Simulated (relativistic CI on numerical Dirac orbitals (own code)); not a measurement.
**At63+: q coefficients and field-shift factors**

Calculated at this level of theory: Dirac-Coulomb-Breit CI, KLI orbitals optimised for each configuration, derivatives by finite differences, unscaled Slater integrals, QED left out (own radial code, finite nucleus).

CI space (outside the closed core [Ne] 3s2): 3p⁶3d⁴, 3p⁵3d⁵, 3p⁴3d⁶, 3p⁶3d³4p, 3p⁶3d²4s², 3p⁶3d²4s4p. Levels of other configurations are missing.

With x = (α/α₀)² − 1 an excitation energy changes as ω = ω₀ + qx; K = 2q/ω₀ is the relative enhancement. Terms are leading LS components, so labels can repeat. The field-shift factor is F = δν/δ⟨r²⟩ for the transition from the lowest level.

Lowest level 3p⁶3d⁴ ³P0.

```
     Level  ω₀ (cm⁻¹)   q (cm⁻¹)     K  F (GHz/fm²)
3p⁶3d⁴ ⁵D1    1043397  1.155e+06  2.21         52.1
3p⁶3d⁴ ³F4    1155208  1.132e+06  1.96           53
3p⁶3d⁴ ⁵D2    1199413  1.163e+06  1.94         54.1
3p⁶3d⁴ ³F3    1230301  1.157e+06  1.88         54.3
3p⁶3d⁴ ⁵D2    2167651  2.295e+06  2.12          104
3p⁶3d⁴ ⁵D0    2172333  2.313e+06  2.13          105
3p⁶3d⁴ ³H4    2195824  2.295e+06  2.09          105
3p⁶3d⁴ ⁵D3    2220123  2.306e+06  2.08          106
3p⁶3d⁴ ³H5    2246472  2.278e+06  2.03          105
3p⁶3d⁴ ¹I6    2270626  2.264e+06  1.99          106
3p⁶3d⁴ ³D1    2312230  2.316e+06     2          107
3p⁶3d⁴ ³F3    2331058  2.288e+06  1.96          106
3p⁶3d⁴ ³G4    2337821  2.288e+06  1.96          107
```

At this charge energies of transitions that change n are usually good to better than 1 %, and those within a shell (Δn = 0) to a few per cent.
